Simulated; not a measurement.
The cluster Si₅Ge₃. Total charge 0; singlet. Geometry relaxed at r2SCAN-D4/def2-SVP.

```csv
atom,x (Å),y (Å),z (Å)
Si1,0.622,0.264,1.173
Si2,-0.581,-1.746,0.605
Si3,-0.730,0.037,-1.143
Si4,-1.690,0.840,1.062
Si5,1.432,-1.014,-0.843
Ge6,-2.750,-0.948,-0.385
Ge7,0.878,1.884,-0.868
Ge8,2.820,0.683,0.400
```

The structure comes from a short search, and lower isomers may exist.

Question: Estimate the harmonic wavenumbers at RKS r2SCAN-D4/def2-SVP (unscaled). Is this a minimum?

Answer: 54, 107, 124, 162, 174, 178, 190, 209, 223, 255, 282, 293, 298, 339, 354, 398, 442, 462 cm⁻¹. Yes, no mode is imaginary beyond noise. Zero-point energy 27.2 kJ/mol. Hardware: 4 threads of Intel Xeon 6975P-C on a shared host. Wall time 1.8 min.
